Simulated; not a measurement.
**Nudged elastic band run: CH5AsO**

The input (input.yaml):

```yaml
crystal:
  periodic: [false, false, false]
  atoms:
    - { symbol: C, position_ang: [-0.425662, 0.879827, -0.216222] }
    - { symbol: O, position_ang: [-0.777487, -0.144165, 0.669048] }
    - { symbol: As, position_ang: [0.256727, -1.602216, 0.776877] }
    - { symbol: H, position_ang: [-0.405154, 0.5352, -1.2688] }
    - { symbol: H, position_ang: [0.567463, 1.311823, 0.016348] }
    - { symbol: H, position_ang: [-1.178373, 1.67965, -0.130085] }
    - { symbol: H, position_ang: [1.617681, -0.881878, 0.83235] }
    - { symbol: H, position_ang: [0.436906, -1.83534, -0.735415] }
basis:
  gaussian: { orbitals: def2-SVP }
hamiltonian:
  xc: pbe0
neb:
  order_check: false
  images: 5
  f_tol: 0.05
  max_iterations: 60
  final_atoms:
    - { symbol: C, position_ang: [-0.4870873, 1.03492608, -0.30283823] }
    - { symbol: O, position_ang: [-0.3322126, -0.04862701, 0.57058821] }
    - { symbol: As, position_ang: [1.14900179, -1.05513285, 0.33898224] }
    - { symbol: H, position_ang: [-0.77403675, 0.71972254, -1.32545018] }
    - { symbol: H, position_ang: [0.42438885, 1.65907539, -0.3847027] }
    - { symbol: H, position_ang: [-1.29659108, 1.66965191, 0.09065254] }
    - { symbol: H, position_ang: [0.85870148, -1.9213518, 1.55952088] }
    - { symbol: H, position_ang: [0.54993661, -2.11536326, -0.60265176] }
  initial_path:
    images:
      - { positions_ang: [[-0.425662, 0.879827, -0.216222], [-0.777487, -0.144165, 0.669048], [0.256727, -1.602216, 0.776877], [-0.405154, 0.5352, -1.2688], [0.567463, 1.311823, 0.016348], [-1.178373, 1.67965, -0.130085], [1.617681, -0.881878, 0.83235], [0.436906, -1.83534, -0.735415]] }
      - { positions_ang: [[-0.42166242, 0.87898292, -0.22978314], [-0.72483767, -0.14141303, 0.6670825], [0.40016168, -1.5326817, 0.63979417], [-0.47858729, 0.55185724, -1.27866078], [0.56063873, 1.32650571, -0.06559989], [-1.18671073, 1.69506316, -0.09053621], [1.60372317, -0.92649579, 1.10974248], [0.33937552, -1.90891751, -0.80793814]] }
      - { positions_ang: [[-0.41766283, 0.87813884, -0.24334429], [-0.67218834, -0.13866106, 0.665117], [0.54359636, -1.4631474, 0.50271134], [-0.55202058, 0.56851447, -1.28852156], [0.55381445, 1.34118842, -0.14754777], [-1.19504845, 1.71047631, -0.05098742], [1.58976535, -0.97111358, 1.38713497], [0.24184505, -1.98249501, -0.88046127]] }
      - { positions_ang: [[-0.41366325, 0.87729476, -0.25690543], [-0.61953901, -0.13590909, 0.66315149], [0.68703104, -1.3936131, 0.36562851], [-0.62545387, 0.58517171, -1.29838233], [0.54699018, 1.35587114, -0.22949566], [-1.20338618, 1.72588947, -0.01143863], [1.57580752, -1.01573138, 1.66452745], [0.14431457, -2.05607252, -0.95298441]] }
      - { positions_ang: [[-0.43813793, 0.92983854, -0.27221636], [-0.52376354, -0.10681506, 0.63229707], [0.84102129, -1.28078635, 0.35674642], [-0.6749815, 0.63002199, -1.30740495], [0.50612307, 1.45693922, -0.28123134], [-1.23445448, 1.70714362, 0.02259176], [1.33677218, -1.31760485, 1.62952526], [0.27952192, -2.0758361, -0.83620686]] }
      - { positions_ang: [[-0.46261262, 0.98238231, -0.28752729], [-0.42798807, -0.07772104, 0.60144264], [0.99501154, -1.1679596, 0.34786433], [-0.72450912, 0.67487226, -1.31642756], [0.46525596, 1.55800731, -0.33296702], [-1.26552278, 1.68839776, 0.05662215], [1.09773683, -1.61947832, 1.59452307], [0.41472927, -2.09559968, -0.71942931]] }
      - { positions_ang: [[-0.4870873, 1.03492608, -0.30283823], [-0.3322126, -0.04862701, 0.57058821], [1.14900179, -1.05513285, 0.33898224], [-0.77403675, 0.71972254, -1.32545018], [0.42438885, 1.65907539, -0.3847027], [-1.29659108, 1.66965191, 0.09065254], [0.85870148, -1.9213518, 1.55952088], [0.54993661, -2.11536326, -0.60265176]] }
```

Launched with:

```bash
$ dft run input.yaml --threads 1 --pin off --max-ram 2048MiB --backend cpu --events-out ev --progress --plain --runs-dir out
```

Output, in part (warnings, iteration lines, the closing report on the highest movable image, with atoms numbered from 0):

```
NEB end point (image 0): max|allowed force component| = 9.261e-3 eV/Å (the criterion of neb.relax_end_points is 1.000e-2)
NEB end point (image 6): max|allowed force component| = 7.696e-3 eV/Å (the criterion of neb.relax_end_points is 1.000e-2)
NEB iter   1: max|band force component| = 5.753e0 eV/Å  barrier→ = 3.4730 eV  barrier← = 3.3829 eV  Δτ_max = 0.2000 Å  (176 SCF iters)
NEB iter   2: max|band force component| = 1.597e0 eV/Å  barrier→ = 2.6971 eV  barrier← = 2.6069 eV  Δτ_max = 0.2000 Å  (148 SCF iters)
NEB iter   3: max|band force component| = 9.330e-1 eV/Å  barrier→ = 2.4521 eV  barrier← = 2.3620 eV  Δτ_max = 0.0830 Å  (141 SCF iters)
NEB iter   4: max|band force component| = 8.346e-1 eV/Å  barrier→ = 2.3894 eV  barrier← = 2.2992 eV  CI = image 3  Δτ_max = 0.0695 Å  (138 SCF iters)
NEB iter   5: max|band force component| = 1.521e-1 eV/Å  barrier→ = 2.3923 eV  barrier← = 2.3022 eV  CI = image 3  Δτ_max = 0.0412 Å  (141 SCF iters)
NEB iter   6: max|band force component| = 9.269e-2 eV/Å  barrier→ = 2.3896 eV  barrier← = 2.2994 eV  CI = image 3  Δτ_max = 0.0858 Å  (139 SCF iters)
NEB iter   7: max|band force component| = 1.051e-1 eV/Å  barrier→ = 2.3854 eV  barrier← = 2.2953 eV  CI = image 3  Δτ_max = 0.0122 Å  (137 SCF iters)
NEB iter   8: max|band force component| = 5.293e-2 eV/Å  barrier→ = 2.3848 eV  barrier← = 2.2946 eV  CI = image 3  Δτ_max = 0.0343 Å  (119 SCF iters)
NEB iter   9: max|band force component| = 5.034e-2 eV/Å  barrier→ = 2.3840 eV  barrier← = 2.2938 eV  CI = image 3  Δτ_max = 0.0172 Å  (136 SCF iters)
NEB iter  10: max|band force component| = 4.252e-2 eV/Å  barrier→ = 2.3837 eV  barrier← = 2.2935 eV  CI = image 3  Δτ_max = 0.0000 Å  (265 SCF iters)
Total energy: -63983.02082257 eV, -2351.3326459802 hartree
Atom 0 at    -0.485645     1.041768    -0.290912 Å, force    -0.002860    -0.019531    -0.006995 eV/Å
Atom 1 at    -0.651464    -0.096226     0.528990 Å, force     0.001572    -0.005166     0.010006 eV/Å
Atom 2 at     0.574684    -1.374462     0.422604 Å, force    -0.041902     0.028223    -0.009073 eV/Å
Atom 3 at    -0.564610     0.795517    -1.364142 Å, force     0.003472     0.005349    -0.000430 eV/Å
Atom 4 at     0.482987     1.541737    -0.121417 Å, force     0.005255     0.013233     0.002710 eV/Å
Atom 5 at    -1.297722     1.738235    -0.027329 Å, force     0.003661    -0.008838    -0.003101 eV/Å
Atom 6 at     1.696128    -1.270537     1.369982 Å, force     0.021079    -0.013382     0.001632 eV/Å
Atom 7 at     0.337741    -2.433130    -0.573674 Å, force     0.009723     0.000112     0.005251 eV/Å
Dipole moment:     0.222659     0.043420    -0.186983 e Å
```

It converged. Neighbouring images differ by up to 1.9 eV, so the band resolves the path poorly. A vibrational analysis at the climbing image gives one clearly imaginary mode, 1197i cm⁻¹: a first-order saddle point.

Final band (atoms are numbered from 1 in the order of the input):

| image | path coordinate (Å) | energy (kJ/mol) | height of As3 over the plane of its neighbours (Å) |
| --- | --- | --- | --- |
| 0 | 0.00 | 0.0 | -0.85 |
| 1 | 0.47 | 8.7 | -0.78 |
| 2 | 0.95 | 73.1 | -0.51 |
| 3 | 1.42 | 230.0 | 0.01 |
| 4 | 2.04 | 42.4 | 0.66 |
| 5 | 2.65 | 9.3 | 0.86 |
| 6 | 3.27 | 8.7 | 0.86 |

The run took 2.7 min on 1 thread of Arm Neoverse V1, on a shared host, peak memory 0.17 GiB.
